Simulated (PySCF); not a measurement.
Numbering as in the mapped SMILES `[CH3:1][C:2]([CH3:3])([CH3:4])[C:5](=[O:6])[F:7]`. Each H is labelled by its parent atom.

Geometry: PBE0-D3(BJ)/def2-SVP; GIAO shifts from PySCF 2.14, gas phase, non-relativistic, averaged over equivalent atoms.

At PBE0/pcSseg-0 (81 basis functions, 7.1 s wall time on 1 thread of an Arm Neoverse V1, shared host):
```csv
atoms,δ (ppm)
C5,189.1
C2,39.9
C1/C3/C4,30.1
O6,496.9
F7,28.4
H(C1)/H(C3)/H(C4),1.50
```

References, each an isolated molecule treated in the same way: $^{13}$C (193.52 ppm) and $^{1}$H (32.83 ppm) against TMS; H2O for $^{17}$O (337.86 ppm); $^{19}$F (178.37 ppm) against CFCl3.

Problem. What do these become at PBE0/cc-pVDZ?

Solution. 
```
            atoms  δ at PBE0/cc-pVDZ  change
               C5              166.2   -22.9
               C2               41.1    +1.2
         C1/C3/C4               27.6    -2.5
               O6              417.8   -79.1
               F7               24.2    -4.2
H(C1)/H(C3)/H(C4)               1.12   -0.38
```

Chemical shifts δ = σref − σ; $^{13}$C (σref 196.75), $^{1}$H (σref 31.29) against TMS; $^{17}$O (σref 343.34) against H2O; CFCl3 for $^{19}$F (σref 200.93), all at this level.

The largest change is at O6 (carbonyl oxygen). Cost: 143 basis functions, 15 s wall time on 1 thread of an Arm Neoverse V1, shared host. The order of the carbon signals is the same at both levels.

Unscaled 19F shifts against computed CFCl3 carry errors that often reach 10 to 50 ppm. Unscaled 17O shifts of doubly bonded oxygen tend to come out too high, by tens of ppm or more. Experimental scales use liquid or dissolved standards, which lie at an offset from isolated H2O (liquid H2O: subtract about 36 ppm).
